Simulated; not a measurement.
Reactions of CH6ClSbSi (`ClC[SiH2][SbH2]`).

Calculated with an electronic-structure code (gas phase, PBE0-D4/def2-TZVP geometries, no zero-point term in ΔE). CBS: MP2 limit from def2 TZ/QZ plus the TZ coupled-cluster correction, frozen cores. This one scheme is used for every species. Functionals use def2-TZVPP. Elements past krypton have def2 core potentials. For Sb, Se, Sn outer-core shells are correlated without core-valence functions, which leaves a few kJ/mol of doubt a bond. Scalar relativity is left out up to krypton. Each species was taken in one conformer, which may not be the lowest.

```tsv
reaction	B2PLYP (kJ/mol)	CCSD(T)/CBS(def2) (kJ/mol)
`ClC[SiH2][SbH2]` → `C[SiH](Cl)[SbH2]`	-177	-177
`ClC[SiH2][SbH2]` + Cl₂ → `[Cl][SbH2]` + `ClC[SiH2]Cl`	-302	-295
`ClC[SiH2][SbH2]` + `C[CH2][SnH2][SiH3]` → `CC[SiH2][SbH2]` + `[SiH3][SnH2][CH2]Cl`	-1	-1
`ClC[SiH2][SbH2]` + H₂S → `SC[SiH2][SbH2]` + HCl	-18	-20
`ClC[SiH2][SbH2]` + H₂Se → `ClC[SiH2][SeH]` + `[SbH3]`	-33	-29
`ClC[SiH2][SbH2]` + `C=N` → `C=N[SiH2][SbH2]` + `CCl`	-51	-45
```

Largest T1 diagnostic: 0.014, for `C=N[SiH2][SbH2]`.

Wall times of runs on species here: PBE0-D4/def2-TZVP relaxation (17 runs), 0.6 to 47 s each. They ran on 2 to 4 threads of various AMD EPYC, Arm Neoverse and Intel Xeon processors (where recorded), plus one NVIDIA H100 GPU for one of the runs. Some shared hosts and GPUs; development build.
